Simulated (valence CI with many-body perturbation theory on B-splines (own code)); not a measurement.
## Forbidden lines of Fm50+

Level of theory: relativistic CI+MBPT: four valence electrons over a frozen Dirac-Fock core [Kr] 4d10, radial functions for each j: 7 s, 7 p, 7 d, 7 f, 4 g, 2 h, with the one-electron correlation potential Σ1, the two-electron term Σ2, the three-electron term Σ3, Breit, model QED; selected CI, second order for the rest, scaled by the run's own slope (own B-spline code, finite nucleus).

The last digits are not significant, and no measured levels were compared; by estimate large intervals hold to a few tenths of a per cent, small ones and those within an open d or f shell to about a per cent. The list stops below the first excitations out of the core.

Lines 1 to 50 of 120 in falling wavelength, among levels below 2272900 cm⁻¹, chosen from the decays that carry over 1 % of a level's rate. Wavelengths and rates use the calculated energies. Electric multipoles are in the length gauge, E1 and E2 with the static RPA response of the core. S is in atomic units (e²a₀⁴ for E2 and M2, e²a₀⁶ for E3), for M1 in squared Bohr magnetons. Weak lines are less certain than strong ones. Lines between different terms over intervals too small for the method are left out, as are lines whose strength nearly cancels.

Levels are named by their leading jj configuration (3d3/2^4 stands for four electrons in 3d with j = 3/2), which in mixed levels can hold well under half, so a name can repeat and another be missing. Letters in brackets count levels of one name in rising energy.

```csv
λ vac (nm),Upper,Lower,Type,A (s⁻¹),S (a.u.)
1781,(4f5/2^3 4f7/2) J=8,(4f5/2^3 4f7/2) J=7,M1,1.45e+00,5.16e+00
1161,(4f5/2^3 4f7/2) J=7,(4f5/2^3 4f7/2) J=6 [a],M1,9.54e+00,8.30e+00
386.9,(4f5/2^3 4f7/2) J=5 [c],(4f5/2^3 4f7/2) J=4 [c],M1,1.67e+02,3.93e+00
338.6,(4f5/2^3 4f7/2) J=3 [c],(4f5/2^3 4f7/2) J=4 [c],M1,3.39e+02,3.41e+00
240.0,(4f5/2^2 4f7/2^2) J=5 [b],(4f5/2^2 4f7/2^2) J=4 [a],M1,1.13e+03,6.40e+00
225.2,(4f5/2^3 4f7/2) J=6 [a],(4f5/2^3 4f7/2) J=5 [a],M1,1.89e+03,1.04e+01
209.9,(4f5/2^3 4f7/2) J=2 [c],(4f5/2^3 4f7/2) J=1 [b],M1,1.83e+03,3.13e+00
204.6,(4f5/2^2 4f7/2^2) J=8 [b],(4f5/2^2 4f7/2^2) J=7 [a],M1,9.62e+02,5.19e+00
197.8,(4f5/2^4) J=2,(4f5/2^4) J=4,E2,3.73e-02,5.04e-03
193.2,(4f5/2^3 4f7/2) J=5 [b],(4f5/2^3 4f7/2) J=6 [a],M1,3.46e+02,1.02e+00
164.5,(4f5/2^3 4f7/2) J=4 [b],(4f5/2^3 4f7/2) J=3 [b],M1,2.11e+03,3.13e+00
151.0,(4f5/2^3 4f7/2) J=5 [b],(4f5/2^3 4f7/2) J=4 [a],M1,1.85e+03,2.60e+00
148.8,(4f5/2^3 4f7/2) J=5 [c],(4f5/2^3 4f7/2) J=4 [b],M1,2.27e+03,3.05e+00
141.5,(4f5/2^3 4f7/2) J=4 [b],(4f5/2^3 4f7/2) J=3 [a],M1,3.83e+02,3.62e-01
141.1,(4f5/2^3 4f7/2) J=3 [c],(4f5/2^3 4f7/2) J=4 [b],M1,2.64e+02,1.93e-01
140.4,(4f5/2^3 4f7/2) J=4 [c],(4f5/2^3 4f7/2) J=5 [b],M1,1.21e+03,1.12e+00
129.6,(4f5/2^3 4f7/2) J=6 [b],(4f5/2^3 4f7/2) J=5 [b],M1,6.98e+02,7.33e-01
119.8,(4f5/2^2 4f7/2^2) J=3 [b],(4f5/2^3 4f7/2) J=3 [c],M1,1.18e+03,5.25e-01
117.2,(4f5/2^2 4f7/2^2) J=6 [b],(4f5/2^2 4f7/2^2) J=6 [a],M1,1.63e+03,1.26e+00
104.1,(4f5/2^3 4f7/2) J=4 [b],(4f5/2^3 4f7/2) J=4 [a],M1,4.35e+02,1.64e-01
104.0,(4f5/2^3 4f7/2) J=5 [b],(4f5/2^3 4f7/2) J=5 [a],M1,1.46e+03,6.69e-01
103.0,(4f5/2^3 4f7/2) J=5 [c],(4f5/2^3 4f7/2) J=5 [b],M1,8.45e+02,3.77e-01
97.93,(4f5/2^3 4f7/2) J=4 [c],(4f5/2^3 4f7/2) J=3 [b],M1,1.30e+04,4.06e+00
93.00,(4f5/2^4) J=0,(4f5/2^4) J=2,E2,7.34e+00,4.56e-03
88.49,(4f5/2^2 4f7/2^2) J=3 [b],(4f5/2^3 4f7/2) J=4 [c],M1,2.04e+03,3.67e-01
88.37,(4f5/2^2 4f7/2^2) J=4 [c],(4f5/2^3 4f7/2) J=4 [c],M1,7.23e+03,1.67e+00
85.62,(4f5/2^2 4f7/2^2) J=0 [a],(4f5/2^3 4f7/2) J=1 [b],M1,5.78e+03,1.35e-01
83.57,(4f5/2^3 4f7/2) J=2 [c],(4f5/2^3 4f7/2) J=2 [b],M1,5.17e+03,5.59e-01
83.15,(4f5/2^3 4f7/2) J=6 [b],(4f5/2^3 4f7/2) J=7,M1,1.40e+03,3.88e-01
83.12,(4f5/2^3 4f7/2) J=3 [c],(4f5/2^3 4f7/2) J=2 [b],M1,1.29e+03,1.92e-01
79.33,(4f5/2^3 4f7/2) J=4 [b],(4f5/2^3 4f7/2) J=5 [a],M1,5.75e+02,9.57e-02
76.33,(4f5/2^3 4f7/2) J=2 [c],(4f5/2^3 4f7/2) J=3 [b],M1,4.87e+02,4.02e-02
75.96,(4f5/2^3 4f7/2) J=3 [c],(4f5/2^3 4f7/2) J=3 [b],M1,3.72e+03,4.24e-01
74.89,(4f5/2^2 4f7/2^2) J=5 [a],(4f5/2^3 4f7/2) J=5 [b],M1,2.35e+04,4.02e+00
74.82,(4f5/2^2 4f7/2^2) J=4 [b],(4f5/2^3 4f7/2) J=4 [b],M1,8.08e+03,1.13e+00
72.76,(4f5/2^3 4f7/2) J=4 [c],(4f5/2^3 4f7/2) J=4 [a],M1,4.17e+03,5.37e-01
72.74,(4f5/2^3 4f7/2) J=2 [c],(4f5/2^3 4f7/2) J=2 [a],M1,2.58e+03,1.84e-01
72.40,(4f5/2^3 4f7/2) J=3 [c],(4f5/2^3 4f7/2) J=2 [a],M1,5.13e+03,5.05e-01
71.59,(4f5/2^2 4f7/2^2) J=6 [a],(4f5/2^3 4f7/2) J=6 [a],M1,2.25e+04,3.99e+00
70.97,(4f5/2^3 4f7/2) J=2 [c],(4f5/2^3 4f7/2) J=3 [a],M1,1.88e+03,1.24e-01
70.65,(4f5/2^3 4f7/2) J=3 [c],(4f5/2^3 4f7/2) J=3 [a],M1,2.39e+02,2.19e-02
69.07,(4f5/2^3 4f7/2) J=1 [b],(4f5/2^4) J=0,M1,7.91e+04,2.90e+00
68.95,(4f5/2^3 4f7/2) J=1 [a],(4f5/2^4) J=2,M1,6.12e+04,2.23e+00
67.19,(4f5/2^3 4f7/2) J=5 [c],(4f5/2^3 4f7/2) J=6 [a],M1,1.01e+03,1.25e-01
64.84,(4f5/2^3 4f7/2) J=5 [a],(4f5/2^4) J=4,M1,1.34e+05,1.49e+01
64.83,(4f5/2^2 4f7/2^2) J=7 [a],(4f5/2^3 4f7/2) J=7,M1,5.02e+04,7.61e+00
64.79,(4f5/2^2 4f7/2^2) J=3 [b],(4f5/2^3 4f7/2) J=4 [b],M1,2.28e+04,1.61e+00
64.73,(4f5/2^2 4f7/2^2) J=4 [c],(4f5/2^3 4f7/2) J=4 [b],M1,7.04e+03,6.37e-01
62.87,(4f5/2^3 4f7/2) J=3 [a],(4f5/2^4) J=2,M1,6.04e+03,3.90e-01
62.45,(4f5/2^2 4f7/2^2) J=3 [a],(4f5/2^3 4f7/2) J=2 [b],M1,1.11e+04,7.05e-01
```

Cost: the calculation behind this took 2.3 min (wall time) on one thread of Intel Xeon at 2.3 GHz. The host was shared, so the time is rough.
